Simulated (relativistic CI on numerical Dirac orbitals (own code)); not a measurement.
# At⁷⁵⁺: sensitivity of the levels to the model

Base calculation: Dirac-Coulomb-Breit CI, separate exchange-only KLI orbitals for each configuration, model QED (radiative potential, 1s self-energy scaled to tabulated hydrogen-like ionisation energies), unscaled Slater integrals.

Configurations in the expansion (outside the closed core 1s2): 2s²2p⁶, 2s²2p⁵3s, 2s²2p⁵3p, 2s²2p⁵3d, 2s2p⁶3s, 2s2p⁶3p, 2s2p⁶3d, 2s²2p⁵4s, 2s²2p⁵4p, 2s²2p⁵4d, 2s²2p⁵4f, 2s²2p⁴3s², 2s²2p⁴3s3p, 2s²2p⁵5s, 2s²2p⁴3s3d, 2s²2p⁵5p, 2s²2p⁴3p², 2s²2p⁵5d, 2s2p⁶4s, 2s²2p⁵5f, 2s²2p⁵5g, 2s2p⁶4p, 2s²2p⁴3p3d, 2s2p⁶4d, 2s2p⁶4f, 2s2p⁵3s², 2s²2p⁴3d², 2s2p⁵3s3p, 2s2p⁵3s3d, 2s2p⁵3p², 2s2p⁶5s, 2s2p⁵3p3d, 2s2p⁶5p, 2s2p⁶5d, 2s2p⁶5f, 2s2p⁶5g. Levels of other configurations are missing.

Variants: (1) configuration mixing switched off. Shifts of the energy above 2s²2p⁶ ¹S0, in eV, for the lowest level and the first level of each name with at least 55 % of one term (blank where a level changes its place among those of its configuration and J or its character, or is not in the variant):

```csv
Level,Base,Δ(1)
2s²2p⁶ ¹S0,0.0,0.0
2s²2p⁵3s ³P°2,11006.4,-0.4
2s²2p⁵3s ¹P°1,11016.9,-0.3
2s²2p⁵3p ³D3,11931.3,-0.7
2s²2p⁵3p ¹P1,11932.1,-0.3
2s²2p⁵3p ³P2,11947.5,-0.7
2s²2p⁵3p ¹S0,12017.5,+0.6
2s²2p⁵3d ³P°0,12121.6,-0.7
2s²2p⁵3d ³P°1,12133.3,-0.8
2s²2p⁵3d ³F°4,12292.7,-1.1
2s²2p⁵3d ³D°3,12313.7,-1.1
2s²2p⁵3d ¹P°1,12347.1,-0.6
2s²2p⁵3s ³P°0,13666.1,0.0
2s²2p⁵3s ³P°1,13669.4,-0.5
```

At this charge energies of transitions that change n are usually good to better than 1 %, and those within a shell (Δn = 0) to a few per cent.

Ionisation energy from the two ground configurations alone: base 21209.1 eV. The NIST ASD value (theoretical) is 21210 eV.

LS names give the leading component of a level, which can be under half, so a name can repeat, a term be missing and a line seem to break the LS rules.

Of two timed runs behind this, the shorter needed 3.1 s of wall time and the longer 3.2 s, on one thread (processor not recorded).
